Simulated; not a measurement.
Cm85+, 11 electrons, occupied as [Ne] 3s1.

Calculated with a radial shooting solver on a logarithmic mesh with Libxc functionals: non-relativistic Kohn-Sham, PBE, spin-polarised, spherical densities, point nucleus; open shells are filled with parallel spins first (spin-orbit coupling, left out, can overturn this in heavy ions); relativity is left out, which matters for an element this heavy.

Energy parts (eV):
total: -490792.25
kinetic: 490779.60
electron-nucleus: -1005771.67
Hartree: 28733.49
exchange-correlation: -4533.67

Orbitals (lengths in bohr, moments of r in powers of bohr; <r^-3> diverges for s and p1/2):
orbital  occ.  eigenvalue (eV)  <r^-3>
1s up       1        -118294.9       -
1s down     1        -118290.0       -
2s up       1        -27248.16       -
2s down     1        -27241.54       -
2p up       3        -26774.36   33070
2p down     3        -26768.83   33070
3s up       1        -11688.30       -
3s down     0        -11656.37       -

The highest occupied level is 3s up at -11688.3 eV. The density falls to 0.001 e/bohr^3 at r = 0.41 bohr.

The calculation behind this took 0.07 s of wall time on one thread (processor not recorded).
